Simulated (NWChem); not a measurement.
Molecule: CH₅NOSi₂; SMILES [Si@@H]1([SiH3])OC=N1

```xyz
10

Si    -0.0058     2.0193     0.2542
Si     0.0814    -0.1525    -0.6305
N      1.1333    -1.3465     0.1803
C      0.0150    -1.8829     0.5250
O     -1.1166    -1.2347     0.0654
H     -0.0535     1.9500     1.7372
H      1.2034     2.7747    -0.1709
H     -1.2170     2.7218    -0.2494
H      0.0685    -0.2032    -2.1165
H     -0.1497    -2.7767     1.1321
```
Atoms are numbered in this order, from 1.

Results from NWChem. Pople sets run with spherical d functions. All runs use the structure optimised with B3LYP/6-31G* (spherical d). Hybrids' shares of exact exchange are those that their runs print; pure functionals count as 0. The functionals differ in more than this share.

```csv
row,share of exact exchange,highest occupied level (eV)
PBE/6-31G*,0.00,-6.09
KT2/6-31G*,0.00,-6.27
B3LYP/6-31G*,0.20,withheld
PBE0/6-31G*,0.25,-7.68
MPW1K/6-31G*,0.43,-8.83
```

Task: Fit a straight line of the last column on the one before it, predict the withheld value, and compare with the run.

Result: 
1. Means of the 4 shown rows: x = 0.170, y = -7.217. Slope Σ(x − x̄)(y − ȳ)/Σ(x − x̄)² = -0.8090/0.1318 = -6.138; intercept -6.174.
2. The shown rows scatter about the line by 0.066 (root mean square); the largest residual is -0.10, at KT2/6-31G*.
3. At x = 0.20 (B3LYP/6-31G*; inside the shown range) the line gives -7.40.
4. The run gives -7.35, +0.05 from the line, 0.8 times the scatter.
